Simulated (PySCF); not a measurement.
CH$_{8}$GaN, singlet, geometry from GFN2-xTB (such geometries of metal compounds can be far from the true shape); CASSCF(6,6)/STO-3G (PySCF).

Here is a job for PySCF.
```python
from pyscf import gto, scf, mcscf
import numpy

mol = gto.Mole()
mol.atom = '''
    Ga   -0.31497164   -0.19942726    0.30375051
    H     0.21810487   -1.35828158    1.19189058
    H    -1.73202586   -0.49405123   -0.26287169
    C     0.31223864    1.68574581    0.58289011
    H    -0.13949448    2.15058705    1.46459331
    H     0.06371160    2.32836431   -0.26952937
    H     1.39774448    1.73716718    0.72563503
    N     0.75696553   -0.79505658   -1.48704282
    H     0.52007027   -0.21164080   -2.28765331
    H     0.49702021   -1.75483093   -1.70875518
    H     1.76679912   -0.76414781   -1.35761614
'''
mol.basis = 'sto-3g'
mol.verbose = 4
mol.build()

mf = scf.RHF(mol)
mf.kernel()
mc = mcscf.CASSCF(mf, 6, 6)
mc.fix_spin_(ss=0.0)
mc.kernel()
occ = numpy.linalg.eigvalsh(mc.fcisolver.make_rdm1(mc.ci, mc.ncas, mc.nelecas))[::-1]
ss = mc.fcisolver.spin_square(mc.ci, mc.ncas, mc.nelecas)[0]
print('natural occupations', occ.round(4), ' <S^2>', round(ss, 4))
```

It wrote (shortened):

```
PySCF version 2.14.0

[INPUT] verbose = 4
[INPUT] num. atoms = 11
[INPUT] num. electrons = 52
[INPUT] charge = 0
[INPUT] spin (= nelec alpha-beta = 2S) = 0
[INPUT] symmetry False subgroup None
[INPUT] Mole.unit = angstrom
[INPUT] Symbol           X                Y                Z      unit          X                Y                Z       unit  Magmom
[...]
nuclear repulsion = 201.941333966454
number of shells = 22
number of NR pGTOs = 108
number of NR cGTOs = 36
basis = sto-3g
ecp = {}

******** <class 'pyscf.scf.hf.RHF'> ********
method = RHF
initial guess = minao
damping factor = 0
level_shift factor = 0
DIIS = <class 'pyscf.scf.diis.CDIIS'>
diis_start_cycle = 1
diis_space = 8
diis_damp = 0
SCF conv_tol = 1e-09
SCF conv_tol_grad = None
SCF max_cycles = 50
direct_scf = True
direct_scf_tol = 1e-13
Set gradient conv threshold to 3.16228e-05
Initial guess from minao.
init E= -1994.13357723877
[...]
cycle= 1 E= -1996.55222044071  delta_E= -2.42  |g|= 0.505  |ddm|= 3.48
[...]
cycle= 2 E= -1996.68585527423  delta_E= -0.134  |g|= 0.0907  |ddm|= 1.16
[...]
cycle= 3 E= -1996.68982578273  delta_E= -0.00397  |g|= 0.0266  |ddm|= 0.16
[...]
cycle= 4 E= -1996.69045831418  delta_E= -0.000633  |g|= 0.00901  |ddm|= 0.0823
[...]
cycle= 5 E= -1996.69057365606  delta_E= -0.000115  |g|= 0.00579  |ddm|= 0.0326
[...]
cycle= 6 E= -1996.69065937817  delta_E= -8.57e-05  |g|= 0.00223  |ddm|= 0.0448
[...]
cycle= 7 E= -1996.69067284634  delta_E= -1.35e-05  |g|= 0.000408  |ddm|= 0.0235
[...]
cycle= 8 E= -1996.69067307702  delta_E= -2.31e-07  |g|= 0.00012  |ddm|= 0.00246
[...]
cycle= 9 E= -1996.69067309367  delta_E= -1.66e-08  |g|= 3e-05  |ddm|= 0.000699
[...]
cycle= 10 E= -1996.69067309453  delta_E= -8.62e-10  |g|= 8.34e-06  |ddm|= 0.000132
[...]
Extra cycle  E= -1996.69067309459  delta_E= -6.59e-11  |g|= 4.45e-06  |ddm|= 2.4e-05
converged SCF energy = -1996.69067309459

******** <class 'pyscf.mcscf.mc1step.CASSCF'> ********
CAS (3e+3e, 6o), ncore = 23, nvir = 7
max_cycle_macro = 50
max_cycle_micro = 4
conv_tol = 1e-07
conv_tol_grad = None
orbital rotation max_stepsize = 0.02
orbital rotation threshold for CI restart = 0.01
augmented hessian ah_max_cycle = 30
augmented hessian ah_conv_tol = 1e-12
augmented hessian ah_linear dependence = 1e-14
augmented hessian ah_level shift = 1e-08
augmented hessian ah_start_tol = 2.5
augmented hessian ah_start_cycle = 3
augmented hessian ah_grad_trust_region = 3
kf_trust_region = 3
kf_interval = 4
ci_response_space = 4
ci_grad_trust_region = 3
with_dep4 0
natorb = False
canonicalization = True
sorting_mo_energy = False
ao2mo_level = 2
internal_rotation = False
******** <class 'pyscf.fci.addons.SpinPenaltyFCISolver'> ********
max. cycles = 50
conv_tol = 1e-08
davidson only = True
linear dependence = 1e-12
level shift = 0.001
max iter space = 12
nroots = 1
pspace_size = 400
spin = None
CASCI E = -1996.69660004711  S^2 = 0.0000000
Set conv_tol_grad to 0.000316228
macro iter   1 ( 21 JK    4 micro), CASSCF E = -1996.70160357366  dE = -5.00352655e-03  S^2 = 0.0000000
               |grad[o]|=0.0459  |grad[c]|=0.107  |ddm|=0.0921  |maxRot[o]|=0.208
macro iter   2 ( 21 JK    4 micro), CASSCF E = -1996.70594152967  dE = -4.33795601e-03  S^2 = 0.0000000
               |grad[o]|=0.0513  |grad[c]|=0.0574  |ddm|=0.0693  |maxRot[o]|=  0.2
macro iter   3 ( 21 JK    4 micro), CASSCF E = -1996.70902308105  dE = -3.08155138e-03  S^2 = 0.0000000
               |grad[o]|=0.0507  |grad[c]|=0.0286  |ddm|=0.0536  |maxRot[o]|=0.184
macro iter   4 ( 21 JK    4 micro), CASSCF E = -1996.71042199121  dE = -1.39891016e-03  S^2 = 0.0000000
               |grad[o]|=0.041  |grad[c]|=0.00513  |ddm|=0.0238  |maxRot[o]|=0.0798
macro iter   5 ( 21 JK    4 micro), CASSCF E = -1996.71109764873  dE = -6.75657521e-04  S^2 = 0.0000000
               |grad[o]|=0.0313  |grad[c]|=0.00794  |ddm|=0.0178  |maxRot[o]|=0.0656
macro iter   6 ( 21 JK    4 micro), CASSCF E = -1996.71140641891  dE = -3.08770182e-04  S^2 = 0.0000000
               |grad[o]|=0.0238  |grad[c]|=0.00769  |ddm|=0.0131  |maxRot[o]|=0.0557
macro iter   7 ( 21 JK    4 micro), CASSCF E = -1996.71141352834  dE = -7.10942300e-06  S^2 = 0.0000000
               |grad[o]|=0.0177  |grad[c]|=0.012  |ddm|=0.0113  |maxRot[o]|=0.114
macro iter   8 ( 17 JK    4 micro), CASSCF E = -1996.71160790232  dE = -1.94373987e-04  S^2 = 0.0000000
               |grad[o]|=0.0163  |grad[c]|=0.0486  |ddm|=0.00677  |maxRot[o]|=0.135
macro iter   9 ( 17 JK    4 micro), CASSCF E = -1996.71177743461  dE = -1.69532284e-04  S^2 = 0.0000000
               |grad[o]|=0.0118  |grad[c]|=0.0374  |ddm|=0.00562  |maxRot[o]|=0.142
macro iter  10 ( 17 JK    4 micro), CASSCF E = -1996.71179166383  dE = -1.42292279e-05  S^2 = 0.0000000
               |grad[o]|=0.0099  |grad[c]|=0.0271  |ddm|=0.00546  |maxRot[o]|=0.149
macro iter  11 ( 17 JK    4 micro), CASSCF E = -1996.71179217608  dE = -5.12245151e-07  S^2 = 0.0000000
               |grad[o]|=0.00948  |grad[c]|=0.0133  |ddm|=0.0054  |maxRot[o]|=0.117
macro iter  12 ( 17 JK    4 micro), CASSCF E = -1996.71182954829  dE = -3.73722091e-05  S^2 = 0.0000000
               |grad[o]|=0.00792  |grad[c]|=0.0146  |ddm|=0.00395  |maxRot[o]|= 0.11
macro iter  13 (  7 JK    2 micro), CASSCF E = -1996.71234151962  dE = -5.11971327e-04  S^2 = 0.0000000
               |grad[o]|=0.00651  |grad[c]|=0.00545  |ddm|=0.017  |maxRot[o]|=0.0699
macro iter  14 (  7 JK    2 micro), CASSCF E = -1996.71277410772  dE = -4.32588109e-04  S^2 = 0.0000000
               |grad[o]|=0.00488  |grad[c]|=0.00185  |ddm|=0.00951  |maxRot[o]|=0.0699
macro iter  15 ( 17 JK    4 micro), CASSCF E = -1996.71271860836  dE =  5.54993653e-05  S^2 = 0.0000000
               |grad[o]|=0.00455  |grad[c]|=0.0294  |ddm|=0.0036  |maxRot[o]|=0.134
macro iter  16 ( 21 JK    4 micro), CASSCF E = -1996.71290905442  dE = -1.90446061e-04  S^2 = 0.0000000
               |grad[o]|=0.00449  |grad[c]|=0.000406  |ddm|=0.0033  |maxRot[o]|=0.0307
[...]
               |grad[o]|=0.00407  |grad[c]|=0.00187  |ddm|=0.0102  |maxRot[o]|=0.0674
macro iter  22 ( 17 JK    4 micro), CASSCF E = -1996.71409130279  dE =  7.39294646e-05  S^2 = 0.0000000
               |grad[o]|=0.00478  |grad[c]|=0.0451  |ddm|=0.00231  |maxRot[o]|=0.0886
macro iter  23 ( 21 JK    4 micro), CASSCF E = -1996.71428016322  dE = -1.88860426e-04  S^2 = 0.0000000
               |grad[o]|=0.0051  |grad[c]|=0.000463  |ddm|=0.00453  |maxRot[o]|=0.0293
macro iter  24 ( 12 JK    3 micro), CASSCF E = -1996.71451942177  dE = -2.39258554e-04  S^2 = 0.0000000
               |grad[o]|=0.00465  |grad[c]|=0.0083  |ddm|=0.00662  |maxRot[o]|=0.041
macro iter  25 ( 21 JK    4 micro), CASSCF E = -1996.71436835960  dE =  1.51062176e-04  S^2 = 0.0000000
               |grad[o]|=0.00467  |grad[c]|=0.0204  |ddm|=0.00415  |maxRot[o]|=0.0905
macro iter  26 ( 21 JK    4 micro), CASSCF E = -1996.71453629108  dE = -1.67931479e-04  S^2 = 0.0000000
               |grad[o]|=0.00335  |grad[c]|=0.000655  |ddm|=0.00444  |maxRot[o]|=0.0273
macro iter  27 ( 12 JK    3 micro), CASSCF E = -1996.71474325322  dE = -2.06962146e-04  S^2 = 0.0000000
               |grad[o]|=0.00357  |grad[c]|=0.00941  |ddm|=0.00649  |maxRot[o]|=0.0356
macro iter  28 (  7 JK    2 micro), CASSCF E = -1996.71498030823  dE = -2.37055003e-04  S^2 = 0.0000000
               |grad[o]|=0.00409  |grad[c]|=0.00774  |ddm|=0.00984  |maxRot[o]|=0.0474
macro iter  29 ( 21 JK    4 micro), CASSCF E = -1996.71497728416  dE =  3.02406988e-06  S^2 = 0.0000000
               |grad[o]|=0.00533  |grad[c]|=0.00817  |ddm|=0.00715  |maxRot[o]|=0.0852
macro iter  30 ( 21 JK    4 micro), CASSCF E = -1996.71508543237  dE = -1.08148217e-04  S^2 = 0.0000000
               |grad[o]|=0.0042  |grad[c]|=0.000809  |ddm|=0.00477  |maxRot[o]|=0.0222
macro iter  31 ( 21 JK    4 micro), CASSCF E = -1996.71520460137  dE = -1.19169001e-04  S^2 = 0.0000000
               |grad[o]|=0.00454  |grad[c]|=0.00284  |ddm|=0.00831  |maxRot[o]|=0.034
macro iter  32 ( 21 JK    4 micro), CASSCF E = -1996.71526852708  dE = -6.39257075e-05  S^2 = 0.0000000
               |grad[o]|=0.00481  |grad[c]|=0.00584  |ddm|=0.00765  |maxRot[o]|=0.0374
macro iter  33 (  7 JK    2 micro), CASSCF E = -1996.71544337006  dE = -1.74842982e-04  S^2 = 0.0000000
               |grad[o]|=0.00452  |grad[c]|=0.0104  |ddm|=0.0135  |maxRot[o]|=0.0523
macro iter  34 ( 19 JK    4 micro), CASSCF E = -1996.71547497652  dE = -3.16064593e-05  S^2 = 0.0000000
               |grad[o]|=0.00573  |grad[c]|=0.00793  |ddm|=0.0101  |maxRot[o]|=0.0504
macro iter  35 ( 20 JK    4 micro), CASSCF E = -1996.71546568502  dE =  9.29150451e-06  S^2 = 0.0000000
               |grad[o]|=0.00477  |grad[c]|=0.00666  |ddm|=0.00851  |maxRot[o]|=0.103
macro iter  36 ( 21 JK    4 micro), CASSCF E = -1996.71551412293  dE = -4.84379123e-05  S^2 = 0.0000000
               |grad[o]|=0.00431  |grad[c]|=0.00654  |ddm|=0.0049  |maxRot[o]|=0.0232
macro iter  37 ( 21 JK    4 micro), CASSCF E = -1996.71554881742  dE = -3.46944894e-05  S^2 = 0.0000000
               |grad[o]|=0.00487  |grad[c]|=0.00975  |ddm|=0.00671  |maxRot[o]|=0.0327
macro iter  38 ( 17 JK    4 micro), CASSCF E = -1996.71555593055  dE = -7.11313396e-06  S^2 = 0.0000000
               |grad[o]|=0.00705  |grad[c]|=0.089  |ddm|=0.00386  |maxRot[o]|=0.0784
macro iter  39 (  7 JK    2 micro), CASSCF E = -1996.71559122479  dE = -3.52942359e-05  S^2 = 0.0000000
               |grad[o]|=0.00655  |grad[c]|=0.0271  |ddm|=0.00474  |maxRot[o]|=0.0471
macro iter  40 ( 17 JK    4 micro), CASSCF E = -1996.71555558679  dE =  3.56379999e-05  S^2 = 0.0000000
               |grad[o]|=0.00821  |grad[c]|=0.129  |ddm|=0.00198  |maxRot[o]|=0.0777
macro iter  41 ( 21 JK    4 micro), CASSCF E = -1996.71557913648  dE = -2.35496912e-05  S^2 = 0.0000000
               |grad[o]|=0.00835  |grad[c]|=0.00295  |ddm|=0.00251  |maxRot[o]|=0.0235
macro iter  42 ( 12 JK    3 micro), CASSCF E = -1996.71560071980  dE = -2.15833229e-05  S^2 = 0.0000000
               |grad[o]|=0.0103  |grad[c]|=0.0596  |ddm|=0.00272  |maxRot[o]|=0.0744
macro iter  43 (  7 JK    2 micro), CASSCF E = -1996.71561401077  dE = -1.32909695e-05  S^2 = 0.0000000
               |grad[o]|=0.012  |grad[c]|=0.0191  |ddm|=0.00155  |maxRot[o]|=0.0507
macro iter  44 ( 17 JK    4 micro), CASSCF E = -1996.71558128567  dE =  3.27251018e-05  S^2 = 0.0000000
               |grad[o]|=0.0133  |grad[c]|=0.124  |ddm|=0.00112  |maxRot[o]|=0.114
macro iter  45 ( 21 JK    4 micro), CASSCF E = -1996.71558704787  dE = -5.76220123e-06  S^2 = 0.0000000
               |grad[o]|=0.0109  |grad[c]|=0.00501  |ddm|=0.000655  |maxRot[o]|=0.0456
macro iter  46 ( 17 JK    4 micro), CASSCF E = -1996.71559018437  dE = -3.13649912e-06  S^2 = 0.0000000
               |grad[o]|=0.0102  |grad[c]|=0.0318  |ddm|=0.000896  |maxRot[o]|=0.0672
macro iter  47 (  7 JK    2 micro), CASSCF E = -1996.71560118112  dE = -1.09967507e-05  S^2 = 0.0000000
               |grad[o]|=0.00903  |grad[c]|=0.00699  |ddm|=0.000714  |maxRot[o]|=0.0497
macro iter  48 (  7 JK    2 micro), CASSCF E = -1996.71561067965  dE = -9.49852461e-06  S^2 = 0.0000000
               |grad[o]|=0.00919  |grad[c]|=0.00625  |ddm|=0.000505  |maxRot[o]|=0.0589
macro iter  49 (  7 JK    2 micro), CASSCF E = -1996.71562200055  dE = -1.13208982e-05  S^2 = 0.0000000
               |grad[o]|=0.00922  |grad[c]|=0.00963  |ddm|=0.000419  |maxRot[o]|=0.0642
macro iter  50 (  7 JK    2 micro), CASSCF E = -1996.71563781532  dE = -1.58147770e-05  S^2 = 0.0000000
               |grad[o]|=0.00915  |grad[c]|=0.0255  |ddm|=0.000442  |maxRot[o]|=0.0669
1-step CASSCF not converged,  50 macro (822 JK 175 micro) steps
CASSCF canonicalization
Density matrix diagonal elements [1.97437501 1.99999888 1.80609084 0.17241046 0.0431874  0.0039374 ]
CASSCF energy = -1996.71563781532
CASCI E = -1996.71563781532  E(CI) = -162.757955857068  S^2 = 0.0000000
natural occupations [2.0000e+00 1.9773e+00 1.9016e+00 9.9400e-02 2.1300e-02 3.0000e-04]  <S^2> 0.0
```

The run did not converge; its last values are not results.
